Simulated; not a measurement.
Reactions of C₃H₉BO, SMILES `CCCBO`.

Gas-phase electronic energies from the program, PBE0-D4/def2-TZVP geometries. CBS: MP2 limit from def2 TZ/QZ plus the TZ coupled-cluster correction, frozen cores. This one scheme is used for every species. Functionals use def2-TZVPP. Elements past krypton have def2 core potentials. For Sn outer-core shells are correlated without core-valence functions, which leaves a few kJ/mol of doubt a bond. One conformer a species, not always the lowest.

```csv
reaction,PBE0-D4 (kJ/mol),CCSD/CBS(def2) (kJ/mol),r2SCAN-D4 (kJ/mol),CCSD(T)/CBS(def2) (kJ/mol)
`CCCBO` + `C=CS` → `C=CSBO` + `CCC`,-70,-65,-71,-68
`CCCBO` → `CC(C)BO`,8,8,9,7
`CCCBO` + `[AlH3]` → `CCC[BH][AlH2]` + H₂O,167,172,176,171
`CCCBO` + CH₃SH → `CCCBS` + CH₃OH,86,93,88,91
`CCCBO` → `CBCOC`,218,226,217,227
`CCCBO` + `CCCCS` → `CCCCSC` + `CCBO`,7,11,8,10
`CCCBO` + `OB[SiH3]` → `OBB[SiH3]` + `CCCO`,234,238,238,241
`CCCBO` + `[OH][SnH3]` → `OB[O][SnH3]` + `CCC`,-149,-153,-154,-152
`CCCBO` + `C=C(N)S` → `C=C(N)SBO` + `CCC`,-95,-88,-96,-92
`CCCBO` → `BOC(C)C`,67,64,64,63
```

Largest T1 diagnostic: 0.014, for `OB[SiH3]`.

Wall times of runs on species here: PBE0-D4/def2-TZVP vibrational analysis (16 runs), 0.8 s to 4.7 min each. They ran on 2 to 4 threads of various Arm Neoverse and Intel Xeon processors (where recorded). Some shared hosts; development build.
